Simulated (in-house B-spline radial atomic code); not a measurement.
## RPA and G0W0 on TPSS: Mc

Configuration [Rn] 5f14 6d10 7s2 7p3, highest spin, mean-field start TPSS. Computed with an all-electron radial atomic-structure program (B-spline basis): all electrons, scalar-relativistic (spin-free one-electron X2C), finite nucleus, each spin shell either full or empty, empty states to l = 9 with an (l + 1/2)⁻⁴ tail; G0W0 by contour deformation at full frequency.

Without the two-electron picture change, the correlation of inner shells comes somewhat too large for so heavy an element.

Spin-orbit coupling, left out, splits p levels strongly here.

Command:
```bash
python run_gw.py task.json out
```
Settings (radii: box in bohr, nucleus in fm):
```
Z                        115
electrons                115
configuration            [Rn] 5f14 6d10 7s2 7p3
hamiltonian              x2c
method                   tpss,tpss
lmax                     9
rms_radius               6.10357
spin_polarised           True
box_radius               40
intervals                71
```

Time taken, with all properties: 28 s on 1 thread of Arm Neoverse N1 (shared host).

Energies (hartree):

```
                                     term         value
                         mean-field total  -50565.54696
Hartree-Fock functional on these orbitals  -50550.15035
                      direct second order       -12.815
                    second-order exchange        3.0582
                         SOSEX correction        2.8971
```

**Question.** What is the RPA correlation energy, and what remains with SOSEX?

**Answer.** RPA gives -11.266 hartree (-2.67 eV per electron); RPA + SOSEX gives -8.3689, and the second-order doubles -9.7571 hartree (no singles). RPA lacks exchange-type terms and so overcorrelates at short range.

Quasi-particle levels (eV):

| level | occupied | mean field | Σx - vxc | Σc | QP weight | G0W0 |
| --- | --- | --- | --- | --- | --- | --- |
| 7p up | yes | -4.868 | -3.19 | ? | ? | ? |
| 7p down | no | -3.220 | 4.53 | -2.37 | 0.842 | -1.061 |

G0W0 = mean field + (Σx - vxc) + Σc, with Σc (partial-wave tail included) taken at the quasi-particle energy. Only the outer levels were computed. Levels of low weight are left out.

**Question.** Where does G0W0 put 7p up?

**Answer.** At -8.115 eV, with Σc = -0.06 eV and a quasi-particle weight of 0.783.
